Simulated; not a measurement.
Z-matrix (Å, degrees):
```
C
Ge 1 1.964
H 1 1.091 2 110.2
H 1 1.091 2 110.3 3 -119.9
H 1 1.090 2 110.5 3 120.0
Si 2 2.392 1 111.1 3 57.8
H 2 1.546 1 108.4 3 -63.2
H 2 1.545 1 109.0 3 -179.2
N 6 1.728 2 115.4 1 -57.9
H 6 1.489 2 108.4 1 61.6
H 6 1.489 2 108.9 1 -179.6
H 9 1.008 6 119.4 2 -65.6
H 9 1.008 6 119.0 2 74.9
```

The species carries charge 0 and has multiplicity 1.

List the PBE/def2-TZVPP orbital energies in eV (the Gaussian-basis code of the program). (Estimate.)

Computed: Occupied: -10803.83, -1779.64, -1337.22, -1190.63, -1190.63, -1190.62, -380.10, -268.70, -161.79, -137.34, -113.23, -113.22, -113.21, -94.08, -94.06, -94.06, -29.07, -29.05, -29.02, -29.00, -28.99, -21.13, -17.13, -13.57, -12.27, -12.16, -9.91, -9.87, -9.47, -8.27, -7.79, -7.48, -7.34, -5.61. Lowest empty: -0.81, -0.14, 0.41, 0.86, 1.04, 1.13, 1.25, 1.75.
